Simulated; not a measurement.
Abridged output of a molecular run:

```
Functional definition: HF
1702 factors; integrals over basis functions are off by at most 1.1e-3 eV
mean field evaluation 1: about -16129.1324 eV, gradient 5.0e1 eV
mean field evaluation 2: about -16129.5039 eV, gradient 5.1e1 eV
mean field evaluation 4: about -16134.5076 eV, gradient 4.8e0 eV
mean field evaluation 8: about -16134.5956 eV, gradient 5.4e-1 eV
mean field evaluation 16: about -16134.5974 eV, gradient 1.9e-6 eV
mean field -16134.59739359 eV, -592.9355177916 hartree, gradient 1.9e-6 eV, S^2 0.000000; 0 other end points of the search recorded, 0 dependent functions left out
10 core orbitals not correlated: weight in the atoms' cores, before any rotation towards them, 1.000 or more for the frozen orbitals, at most 0.000 for the correlated occupied ones
reference -16134.59739359 eV, -592.9355177916 hartree; 18, 18 occupied and 253, 253 virtual orbitals, 1702 factors
second order -31.28115147 eV of doubles, -0.00000000 eV of singles
cycle   1  -31.16983743 eV  change    1.1e-1 eV  update   1.3e-1
cycle   2  -31.97118605 eV  change   -8.0e-1 eV  update   3.9e-2
cycle   3  -32.16810722 eV  change   -2.0e-1 eV  update   2.1e-2
cycle   4  -32.14360741 eV  change    2.4e-2 eV  update   4.8e-3
cycle   5  -32.14234415 eV  change    1.3e-3 eV  update   2.3e-3
cycle   6  -32.14364616 eV  change   -1.3e-3 eV  update   6.2e-4
cycle   7  -32.14329143 eV  change    3.5e-4 eV  update   2.4e-4
cycle   8  -32.14315307 eV  change    1.4e-4 eV  update   6.6e-5
cycle   9  -32.14317950 eV  change   -2.6e-5 eV  update   2.7e-5
perturbative correction -1.27741893 eV, -0.0469442799 hartree
Total energy: -16168.01799203 eV, -594.1637021308 hartree
```

Its atoms:

```xyz
12

O    -2.206    0.069    0.670
C    -2.213    0.161   -0.525
O    -1.150    0.446   -1.267
Si    0.335    0.788   -0.506
C     0.921   -0.672    0.522
O     2.303   -0.444    0.761
H    -3.108    0.016   -1.147
H     1.240    1.023   -1.650
H     0.178    2.015    0.308
H     0.747   -1.610   -0.023
H     0.338   -0.716    1.449
H     2.616   -1.079    1.409
```

Problem. Which basis set was used?
A. def2-SVPD
B. cc-pV(D+d)Z
C. def2-TZVPP
D. cc-pV(Q+d)Z

Solution. C. It gives 281 functions.

Problem. Write the keys of the input that set method, charge and spin (a neutral closed shell needs none for the last two).

Solution. 
```yaml
correlation: {method: ccsd_t}
```

Wall-clock time of a run on this molecule (12 atoms): CCSD(T)/def2-TZVPP single point, 5.6 min. It ran on 4 threads of Arm Neoverse V2. The host was shared, so the time is rough. The program was a development build.
